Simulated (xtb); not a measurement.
xtb input (GFN2-xTB):

```bash
xtb mol.xyz --gfn 2 --ohess tight --chrg -1 --uhf 0
```
mol.xyz:
```
5

Ge    -0.64874513    -0.41261569    -0.24072655
O      1.02886277    -0.37072835    -0.62109457
Cl    -1.19480945     1.64594644    -0.10742990
H     -0.84485164    -1.01090862     1.14149394
H      1.62615606     0.19427036    -0.13827831
```

Output:

```
-----------------------------------------------------------
     |                   =====================                   |
     |                           x T B                           |
     |                   =====================                   |
     |                         S. Grimme                         |
     |          Mulliken Center for Theoretical Chemistry        |
     |                    University of Bonn                     |
      -----------------------------------------------------------

   xtb is free software: you can redistribute it and/or modify it under
   the terms of the GNU Lesser General Public License as published by
   the Free Software Foundation, either version 3 of the License, or
   (at your option) any later version.

   xtb is distributed in the hope that it will be useful,
   but WITHOUT ANY WARRANTY; without even the implied warranty of
   MERCHANTABILITY or FITNESS FOR A PARTICULAR PURPOSE.  See the
   GNU Lesser General Public License for more details.

   Cite this work as:
   * C. Bannwarth, E. Caldeweyher, S. Ehlert, A. Hansen, P. Pracht,
     J. Seibert, S. Spicher, S. Grimme, WIREs Comput. Mol. Sci., 2020, 11,
     e01493. DOI: 10.1002/wcms.1493

   for GFN2-xTB:
   * C. Bannwarth, S. Ehlert and S. Grimme., J. Chem. Theory Comput., 2019,
     15, 1652-1671. DOI: 10.1021/acs.jctc.8b01176
   for GFN1-xTB:
   * S. Grimme, C. Bannwarth, P. Shushkov, J. Chem. Theory Comput., 2017,
     13, 1989-2009. DOI: 10.1021/acs.jctc.7b00118
   for GFN0-xTB:
   * P. Pracht, E. Caldeweyher, S. Ehlert, S. Grimme, ChemRxiv, 2019, preprint.
     DOI: 10.26434/chemrxiv.8326202.v1
   for GFN-FF:
   * S. Spicher and S. Grimme, Angew. Chem. Int. Ed., 2020, 59, 15665-15673.
     DOI: 10.1002/anie.202004239

   for ALPB and GBSA implicit solvation:
   * S. Ehlert, M. Stahn, S. Spicher, S. Grimme, J. Chem. Theory Comput.,
     2021, 17, 4250-4261. DOI: 10.1021/acs.jctc.1c00471

   for ddCOSMO and CPCM-X implicit solvation:
   * M. Stahn, S. Ehlert, S. Grimme, J. Phys. Chem. A,
     2023, XX, XXXX-XXXX. DOI: 10.1021/acs.jpca.3c04382

   for DFT-D4:
   * E. Caldeweyher, C. Bannwarth and S. Grimme, J. Chem. Phys., 2017,
     147, 034112. DOI: 10.1063/1.4993215
   * E. Caldeweyher, S. Ehlert, A. Hansen, H. Neugebauer, S. Spicher,
     C. Bannwarth and S. Grimme, J. Chem. Phys., 2019, 150, 154122.
     DOI: 10.1063/1.5090222
   * E. Caldeweyher, J.-M. Mewes, S. Ehlert and S. Grimme, Phys. Chem. Chem. Phys.
     2020, 22, 8499-8512. DOI: 10.1039/D0CP00502A

   for sTDA-xTB:
   * S. Grimme and C. Bannwarth, J. Chem. Phys., 2016, 145, 054103.
     DOI: 10.1063/1.4959605

   in the mass-spec context:
   * V. Asgeirsson, C. Bauer and S. Grimme, Chem. Sci., 2017, 8, 4879.
[...]
 q only:        2.153       6.412      -3.944       5.533       3.573       1.791
  q+dip:        2.066       7.870      -6.219       5.319       3.500       4.154
   full:        2.232       7.855      -5.944       5.384       3.761       3.712

           -------------------------------------------------
          |                Geometry Summary                 |
           -------------------------------------------------

      molecular mass/u    :      126.0957742
   center of mass at/Å    :       -0.5969129       0.1436287      -0.4111048
  moments of inertia/u·Å² :        0.4981482E+02   0.1587364E+03   0.2002802E+03
rotational constants/cm⁻¹ :        0.3384060E+00   0.1061989E+00   0.8417023E-01

 * 1 selected distances

     #   Z          #   Z                                           value/Å
     2   8 O        5   1 H                                       0.9537174 (max)

 * 1 distinct bonds (by element types)

   Z      Z             #   av. dist./Å        max./Å        min./Å
   1 H    8 O           1     0.9537174     0.9537174     0.9537174

           -------------------------------------------------
          |               Frequency Printout                |
           -------------------------------------------------
 projected vibrational frequencies (cm⁻¹)
eigval :       -0.00    -0.00     0.00     0.00     0.00     0.00
eigval :      143.77   218.28   247.88   418.29   421.88   499.38
eigval :      665.65  1180.93  3687.27
 reduced masses (amu)
   1: 51.42   2: 46.15   3: 53.43   4: 55.97   5: 40.20   6: 14.28   7: 22.30   8: 42.54
   9:  9.01  10: 10.95  11: 20.38  12:  3.45  13:  3.85  14:  2.47  15:  1.89
 IR intensities (km·mol⁻¹)
   1:  3.03   2:  5.85   3:  4.83   4:  5.76   5:  8.08   6:  7.29   7: 12.61   8: 27.81
   9: 71.91  10:419.69  11:183.66  12:386.41  13: 59.75  14:******  15:  0.97
 Raman intensities (Ä⁴*amu⁻¹)
   1:  0.00   2:  0.00   3:  0.00   4:  0.00   5:  0.00   6:  0.00   7:  0.00   8:  0.00
   9:  0.00  10:  0.00  11:  0.00  12:  0.00  13:  0.00  14:  0.00  15:  0.00
 output can be read by thermo (or use thermo option).
 writing <g98.out> molden fake output.
 recommended (thermochemical) frequency scaling factor: 1.0
           -------------------------------------------------
          |             Thermodynamic Functions             |
           -------------------------------------------------
Molecule has no symmetry elements
It seems to be the C1 point group
Note: The following floating-point exceptions are signalling: IEEE_UNDERFLOW_FLAG IEEE_DENORMAL
normal termination of xtb

c1  symmetry found (for desy threshold:  0.10E+00) used in thermo

          ...................................................
          :                      SETUP                      :
          :.................................................:
          :  # frequencies                           9      :
          :  # imaginary freq.                       0      :
          :  linear?                             false      :
          :  only rotor calc.                    false      :
          :  symmetry                               c1      :
          :  rotational number                       1      :
          :  scaling factor                  1.0000000      :
          :  rotor cutoff                   50.0000000 cm⁻¹ :
          :  imag. cutoff                  -20.0000000 cm⁻¹ :
          :.................................................:

    mode    ω/cm⁻¹     T·S(HO)/kcal·mol⁻¹    T·S(FR)/kcal·mol⁻¹   T·S(vib)
   ------------------------------------------------------------------------
       1    143.77    -0.82085 ( 98.56%)    -0.74342 (  1.44%)    -0.81973
       2    218.28    -0.58834 ( 99.73%)    -0.61979 (  0.27%)    -0.58842
       3    247.88    -0.52046 ( 99.83%)    -0.58215 (  0.17%)    -0.52056
   ------------------------------------------------------------------------

   temp. (K)  partition function   enthalpy   heat capacity  entropy
                                   cal/mol     cal/K/mol   cal/K/mol   J/K/mol
 298.15  VIB   6.70                 1648.442     10.691      9.307
         ROT  0.961E+05              888.752      2.981     25.782
         INT  0.644E+06             2537.195     13.672     35.089
         TR   0.137E+28             1481.254      4.968     40.391
         TOT                        4018.4485    18.6399    75.4794   315.8056

       T/K    H(0)-H(T)+PV         H(T)/Eh          T*S/Eh         G(T)/Eh
   ------------------------------------------------------------------------
    298.15    0.640381E-02    0.234521E-01    0.358627E-01   -0.124106E-01
   ------------------------------------------------------------------------

         :::::::::::::::::::::::::::::::::::::::::::::::::::::
         ::                  THERMODYNAMIC                  ::
         :::::::::::::::::::::::::::::::::::::::::::::::::::::
         :: total free energy         -11.895485160661 Eh   ::
         ::.................................................::
         :: total energy              -11.883074570927 Eh   ::
         :: zero point energy           0.017048282739 Eh   ::
         :: G(RRHO) w/o ZPVE           -0.029458872473 Eh   ::
         :: G(RRHO) contrib.           -0.012410589734 Eh   ::
         :::::::::::::::::::::::::::::::::::::::::::::::::::::

optimized geometry written to: xtbopt.xyz

           -------------------------------------------------
          | TOTAL ENERGY              -11.883074570927 Eh   |
          | TOTAL ENTHALPY            -11.859622482827 Eh   |
          | TOTAL FREE ENERGY         -11.895485160661 Eh   |
          | GRADIENT NORM               0.000279051295 Eh/α |
          | HOMO-LUMO GAP               5.299647776938 eV   |
           -------------------------------------------------

------------------------------------------------------------------------
------------------------------------------------------------------------
 total:
 SCF:
 ANC optimizer:
 analytical hessian:
```
